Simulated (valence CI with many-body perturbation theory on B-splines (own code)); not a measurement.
**Level structure of Am XLVI**

Computed by configuration interaction combined with many-body perturbation theory (CI+MBPT): four valence electrons over a frozen Dirac-Fock core [Kr] 4d10, a basis of 8 s, 8 p, 9 d, 9 f, 6 g, 3 h, 2 i functions for each j, with the one-electron correlation potential Σ1 (screened to all orders), the two-electron term Σ2, the three-electron term Σ3, Breit, model QED; selected single and double excitations, second order for the rest, scaled by the run's own slope (own B-spline code, finite nucleus).

No measured spectrum was set against this ion. As an estimate, large intervals hold to a few tenths of a per cent, small ones and those within an open d or f shell to about a per cent. Core correlation moves these levels by up to 9600 cm⁻¹, and in measured spectra 5 to 20 % of such shifts remained as error; rates that hang on mixing are uncertain with them. Only levels of the ground parity were solved; by the run's estimate the other parity begins above the list, which can be wrong where configurations are misplaced.

Levels 46 to 68 of 68, with energies above the lowest level, (4f5/2^4) J=4. "Leading %" is the weight of the configuration and term that name the level; weights of strongly mixed levels are sums over their largest components and can fall short, so below about 35 % the name and the second component can differ from the true leading terms, or belong to a minority configuration. In the jj column 3d3/2^4 stands for four electrons in 3d with j = 3/2.

| No. | Configuration | Term | J | E (eV) | Leading % | Leading jj |
| --- | --- | --- | --- | --- | --- | --- |
| 46 | 4f⁴ | ³H | 5 | 46.119 | 36 | 4f5/2^2 4f7/2^2 (76 %) |
| 47 | 4f⁴ | ³G | 4 | 46.671 | 54 | 4f5/2^2 4f7/2^2 (89 %) |
| 48 | 4f⁴ | ³G | 3 | 46.679 | 41 | 4f5/2^2 4f7/2^2 (86 %) |
| 49 | 4f⁴ | ⁵D | 2 | 47.035 | 36 | 4f5/2^2 4f7/2^2 (86 %) |
| 50 | 4f⁴ | ⁵D | 3 | 47.583 | 33 | 4f5/2^2 4f7/2^2 (81 %) |
| 51 | 4f⁴ | ¹L | 8 | 48.263 | 47 | 4f5/2^2 4f7/2^2 (94 %) |
| 52 | 4f⁴ | ³K | 7 | 48.508 | 57 | 4f5/2 4f7/2^3 (71 %) |
| 53 | 4f⁴ | ⁵D | 0 | 48.682 | 55 | 4f5/2^2 4f7/2^2 (92 %) |
| 54 | 4f⁴ | ³K | 7 | 49.689 | 55 | 4f5/2^2 4f7/2^2 (76 %) |
| 55 | 4f⁴ | ⁵I | 8 | 50.475 | 41 | 4f5/2 4f7/2^3 (84 %) |
| 56 | 4f⁴ | ³F | 3 | 51.626 | 40 | 4f5/2^2 4f7/2^2 (80 %) |
| 57 | 4f⁴ | ³H | 5 | 51.640 | 46 | 4f5/2^2 4f7/2^2 (77 %) |
| 58 | 4f⁴ | ¹I | 6 | 51.978 | 38 | 4f5/2^2 4f7/2^2 (84 %) |
| 59 | 4f⁴ | ³G | 4 | 52.421 | 33 | 4f5/2^2 4f7/2^2 (79 %) |
| 60 | 4f⁴ | ³P | 2 | 53.517 | 42 | 4f5/2^2 4f7/2^2 (68 %) |
| 61 | 4f⁴ | ³P | 1 | 53.892 | 50 | 4f5/2^2 4f7/2^2 (58 %) |
| 62 | 4f⁴ | ³G | 4 | 54.109 | 48 | 4f5/2 4f7/2^3 (72 %) |
| 63 | 4f⁴ | ³L | 9 | 54.799 | 71 | 4f5/2 4f7/2^3 (100 %) |
| 64 | 4f⁴ | ³F | 2 | 54.899 | 41 | 4f5/2 4f7/2^3 (73 %) |
| 65 | 4f⁴ | ³I | 5 | 55.431 | 28 | 4f5/2 4f7/2^3 (89 %) |
| 66 | 4f⁴ | ³H | 6 | 55.484 | 52 | 4f5/2 4f7/2^3 (79 %) |
| 67 | 4f⁴ | ³D | 1 | 55.591 | 49 | 4f5/2 4f7/2^3 (70 %) |
| 68 | 4f⁴ | ³F | 3 | 55.680 | 42 | 4f5/2 4f7/2^3 (92 %) |

Where two levels of one J and parity lie close, their mixing, g and order are uncertain.

The calculation behind this took 3.6 min (wall time) on one thread of Intel Xeon at 2.3 GHz. The host was shared with other jobs.
